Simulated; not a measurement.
Values are calculated unless marked as measured or tabulated.
All-electron atom: Al III in [Ne] 3s1.

Level of theory: non-relativistic Kohn-Sham, r2SCAN, spin-polarised, spherical densities, point nucleus; open shells are filled with parallel spins first; meta-GGA in the generalised Kohn-Sham scheme (a radial shooting solver on a logarithmic mesh with Libxc functionals).

Energy parts (eV):
| part | energy |
|---|---|
| total | -6569.830 |
| kinetic | 6560.413 |
| electron-nucleus | -15469.455 |
| Hartree | 2831.327 |
| exchange-correlation | -492.115 |

Orbitals (lengths in bohr, moments of r in powers of bohr; <r^-3> diverges for s and p1/2; r(90%) holds 90 % of the orbital's charge):
orbital,occ.,eigenvalue (eV),<r^4>,<r>,<r^-3>,r(90%)
1s up,1,-1538.926,0.0009934,0.1205,-,0.215
1s down,1,-1538.788,0.0009935,0.1205,-,0.215
2s up,1,-131.7916,0.4067,0.6239,-,0.985
2s down,1,-131.6527,0.4048,0.6245,-,0.987
2p up,3,-92.0104,0.4763,0.6004,35.64,1.01
2p down,3,-91.8035,0.4605,0.5992,35.68,1.01
3s up,1,-24.6513,47.74,2.206,-,3.27

The highest occupied level is 3s up at -24.651 eV. The spin density at the nucleus is 4.208 e/bohr^3 (1s 0.125, 2s 0.118, 3s 3.965), a Fermi contact field of 221 T. Virial ratio -V/T = 2.00144. Summed over all electrons, <r^2> = 9.249 bohr^2, which gives a Langevin (diamagnetic) susceptibility term of -7.33 x 10^-6 cm^3/mol. The electron density at the nucleus is 1403 e/bohr^3. Spin moment in Bohr magnetons: 1.

Cost: the run behind this took 0.12 s (wall time) on one thread (processor not recorded).
